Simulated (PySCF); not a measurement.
# What settings do to a single point of [La(C6H6)(BH4)2]+

The sound run of [La(C6H6)(BH4)2]+ (singlet; a saddle point, relaxed within its symmetry) uses PySCF 2.14.0, RKS B3LYP, La lcecp-1-SVP with ECP46, C def2-SVP, H def2-SVP, B def2-SVP; non-relativistic Hamiltonian with scalar-relativistic core potentials where named; density fitting; no spin-orbit coupling, grid (50, 194), threshold 1e-8 Eh and 55 cycles, at the relaxed geometry:

```xyz
23

La    0.0000    0.0000   -0.9602
C     1.2196    0.7028    1.8861
C     0.0000    1.4051    1.8820
C    -1.2196    0.7028    1.8861
C    -1.2196   -0.7028    1.8861
C     0.0000   -1.4051    1.8820
C     1.2196   -0.7028    1.8861
H     2.1664    1.2485    1.9098
H     0.0000    2.4986    1.9112
H    -2.1664    1.2485    1.9098
H    -2.1664   -1.2485    1.9098
H     0.0000   -2.4986    1.9112
H     2.1664   -1.2485    1.9098
B     2.1685    0.0000   -2.3308
H     3.1563    0.0000   -3.0103
H     2.3878    0.0000   -1.0961
H     1.4104   -0.9914   -2.5325
H     1.4104    0.9914   -2.5325
B    -2.1685    0.0000   -2.3308
H    -3.1563    0.0000   -3.0103
H    -2.3878    0.0000   -1.0961
H    -1.4104    0.9914   -2.5325
H    -1.4104   -0.9914   -2.5325
```

There La1 has a Mulliken charge of 0.81 e and the dipole about the centre of mass is 6.27 D. Each run below changes one thing and starts from free metal ions and neutral atoms unless it says otherwise; with 55 cycles, smearing, a level shift and second-order steps follow where DIIS fails, and their cycles count. Energy shifts count from the sound run. On f atoms grids over 110 angular points are at least (60, 302).

| change | outcome | cycles | energy shift (eV) | largest force component (eV/Å) | charge on La1 (e) | dipole about the centre of mass (D) |
| --- | --- | --- | --- | --- | --- | --- |
| all coordinates × 1.12 | converged | 9 | 6.91 | 3.28 | 1.09 | 6.99 |
| threshold 0.001 | converged | 5 | 0.0003 | 0.02 | 0.81 | 6.24 |
| start from a density of up to 30 smeared cycles (not counted) | converged | 6 | 0.0000 | 0.01 | 0.81 | 6.27 |
| spin (2S) set to 3, limit 89 cycles | refused | – | – | – | – | – |
| cycle limit 8 | converged | 8 | 0.0000 | 0.01 | 0.81 | 6.27 |

(1) How does the run with this change end: grid (40, 110)?

Forces carry noise of the integration grid, about 0.01 to 0.03 eV/Å.

Results:

(1) outcome converged, cycles 8, energy shift (eV) -0.0503, largest force component (eV/Å) 0.05, charge on La1 (e) 0.80, dipole about the centre of mass (D) 6.24.

Time and hardware: 7 of the runs behind this (PySCF; inputs of 23 atoms) took 15 s to 3.8 min of wall time each (median 17 s), on 4 threads of Arm Neoverse V2. The hosts were shared, so the times are rough.
